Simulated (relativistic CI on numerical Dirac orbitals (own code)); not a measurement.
# Electric-dipole lines of Lv LVI

These numbers are calculated, not measured: Dirac-Coulomb-Breit CI, separate exchange-only KLI orbitals for each configuration, model QED, unscaled Slater integrals (own radial code, finite nucleus).

Configurations in the expansion (outside the closed core [Kr]): 4d10.4f14.5s, 4d10.4f14.5p, 4d10.4f14.5d, 4d10.4f13.5s2, 4d10.4f14.5f, 4d10.4f14.5g, 4d10.4f12.5s.5p2, 4d10.4f13.5s.5p, 4d10.4f13.5p2, 4d10.4f12.5s2.5p, 4d9.4f14.5s2, 4d10.4f12.5s.5d2, 4d10.4f13.5p.5d, 4d10.4f14.6s, 4d10.4f13.5s.5d, 4d10.4f12.5s2.5d. Levels of other configurations are missing.

| λ vac (Å) | Lower | Upper | A (s⁻¹) | gf | Branching (%) |
| --- | --- | --- | --- | --- | --- |
| 21.727 | 4d10.4f13.5s2 2F°_7/2 [3] | 4d9.4f14.5s2 2D_5/2 [42] | 8.67e+12 | 3.68e+00 | 93.8 |
| 22.386 | 4d10.4f13.5s.5p 4D_7/2 [6] | 4d10.4f13.5s.5d 4F°_7/2 [78] | 6.02e+12 | 3.62e+00 | 65.9 |
| 22.463 | 4d10.4f13.5s.5p 4D_7/2 [6] | 4d10.4f13.5s.5d 2H°_9/2 [77] | 4.86e+12 | 3.68e+00 | 54.3 |
| 22.559 | 4d10.4f13.5s.5p 2G_7/2 [8] | 4d10.4f13.5s.5d 2G°_9/2 [82] | 5.30e+12 | 4.04e+00 | 50.9 |
| 22.598 | 4d10.4f13.5p2 2F°_7/2 [15] | 4d10.4f13.5p.5d 2F_7/2 [150] | 1.21e+13 | 7.43e+00 | 98.1 |
| 22.673 | 4d10.4f13.5s.5p 2G_7/2 [11] | 4d10.4f13.5s.5d 2H°_9/2 [96] | 1.03e+13 | 7.92e+00 | 99.2 |
| 22.690 | 4d10.4f13.5s.5p 2G_9/2 [7] | 4d10.4f13.5s.5d 2H°_11/2 [80] | 1.03e+13 | 9.55e+00 | 99.3 |
| 22.709 | 4d10.4f13.5p2 2F°_7/2 [15] | 4d10.4f13.5p.5d 2G_9/2 [149] | 1.17e+13 | 9.02e+00 | 98.1 |
| 22.718 | 4d10.4f13.5p2 2F°_5/2 [17] | 4d10.4f13.5p.5d 2G_7/2 [158] | 1.18e+13 | 7.28e+00 | 98.0 |
| 22.912 | 4d10.4f14.5p 2P°_1/2 [2] | 4d10.4f14.5d 2D_3/2 [14] | 8.52e+12 | 2.68e+00 | 98.9 |
| 25.348 | 4d10.4f13.5s.5p 4D_7/2 [6] | 4d10.4f13.5p2 4F°_9/2 [44] | 4.27e+12 | 4.11e+00 | 70.9 |
| 25.390 | 4d10.4f13.5s2 2F°_7/2 [3] | 4d10.4f13.5s.5p 2F_7/2 [25] | 8.14e+12 | 6.29e+00 | 100.0 |
| 25.413 | 4d10.4f13.5s2 2F°_5/2 [4] | 4d10.4f13.5s.5p 2F_5/2 [35] | 7.95e+12 | 4.62e+00 | 98.6 |
| 25.521 | 4d10.4f13.5s2 2F°_5/2 [4] | 4d10.4f13.5s.5p 2G_7/2 [34] | 7.98e+12 | 6.24e+00 | 99.9 |
| 25.542 | 4d10.4f13.5s2 2F°_7/2 [3] | 4d10.4f13.5s.5p 2G_9/2 [24] | 8.07e+12 | 7.89e+00 | 100.0 |
| 25.663 | 4d10.4f13.5s2 2F°_7/2 [3] | 4d10.4f13.5s.5p 2D_5/2 [23] | 6.07e+12 | 3.59e+00 | 100.0 |
| 25.690 | 4d10.4f13.5s.5p 2G_9/2 [7] | 4d10.4f13.5p2 2H°_11/2 [48] | 4.16e+12 | 4.94e+00 | 97.9 |
| 25.840 | 4d10.4f14.5s 2S_1/2 [1] | 4d10.4f14.5p 2P°_3/2 [5] | 5.88e+12 | 2.35e+00 | 100.0 |
| 25.998 | 4d10.4f13.5s.5p 2G_9/2 [24] | 4d10.4f13.5p2 4G°_11/2 [199] | 6.61e+12 | 8.03e+00 | 54.4 |
| 49.826 | 4d10.4f13.5s.5p 4G_11/2 [18] | 4d10.4f13.5s.5d 4H°_13/2 [101] | 1.30e+12 | 6.76e+00 | 100.0 |

Terms are leading LS components. Brackets give the number of a level in order of energy, since labels repeat. The list gives strong lines, with weight on those to low levels, without lines whose two gauges differ by over a factor of 2.5, among the lowest 200 of 1620 levels, so that lines to higher ones, which can be the strongest, are missing. Levels whose partners in the same complex of configurations lie outside the list can be far off, and so can their lines. Rates are taken at the computed energies, electric ones in the length gauge.

At this charge energies of transitions that change n are usually good to better than 1 %, and those within a shell (Δn = 0) to a few per cent.

LS names give the leading component of a level, which can be under half, so a name can repeat, a term be missing and a line seem to break the LS rules.

Timing: the run behind this needed 1.3 s (wall time) on one thread (processor not recorded).
